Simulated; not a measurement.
Lr3+, 100 electrons, occupied as [Rn] 5f14.

All-electron calculation, scalar-relativistic Kohn-Sham, LB94 model potential, spin-polarised, spherical densities, finite nucleus; Fermi nuclear charge, rms radius 5.95 fm (estimated from 0.836 A^(1/3) + 0.57 fm). Program: a radial shooting solver on a logarithmic mesh with Libxc functionals.

Energy parts (eV):
kinetic: 1271331.22
electron-nucleus: -2647001.15
Hartree: 371286.92
(The LB94 potential has no energy functional, so no total or exchange-correlation energy is given.)

Orbitals (lengths in bohr, moments of r in powers of bohr; r(max) is where P^2 peaks; r(90%) holds 90 % of the orbital's charge):
orbital	occ.	eigenvalue (eV)	<r>	r(max)	r(90%)	<1/r>
1s	2	-154240.0	0.01141	0.006484	0.0214	153.2
2s	2	-30230.88	0.04783	0.04010	0.0752	36.20
2p	6	-23954.18	0.04626	0.03563	0.0759	28.04
3s	2	-7929.294	0.1239	0.1146	0.182	13.15
3p	6	-6231.011	0.1309	0.1205	0.196	10.91
3d	10	-5008.254	0.1199	0.09913	0.185	9.969
4s	2	-2173.949	0.2658	0.2543	0.380	5.755
4p	6	-1623.893	0.2916	0.2778	0.420	4.883
4d	10	-1158.443	0.3009	0.2804	0.443	4.403
4f	14	-696.5766	0.2891	0.2384	0.442	4.067
5s	2	-533.8959	0.5333	0.5123	0.752	2.705
5p	6	-354.2222	0.6095	0.5778	0.865	2.265
5d	10	-192.7018	0.7016	0.6428	1.02	1.904
5f	14	-46.3593	0.9777	0.7625	1.55	1.357
6s	2	-105.8471	1.165	1.065	1.66	1.149
6p	6	-64.0386	1.480	1.310	2.14	0.8736

The highest occupied level is 5f at -46.359 eV. Summed over all electrons, <r^2> = 46.17 bohr^2, which gives a Langevin (diamagnetic) susceptibility term of -36.6 x 10^-6 cm^3/mol. The electron density at the nucleus is 1.786e+07 e/bohr^3 (large components only). The density falls to 0.001 e/bohr^3 at r = 3.19 bohr.

The run behind this took 0.43 s (wall time) on one thread (processor not recorded).
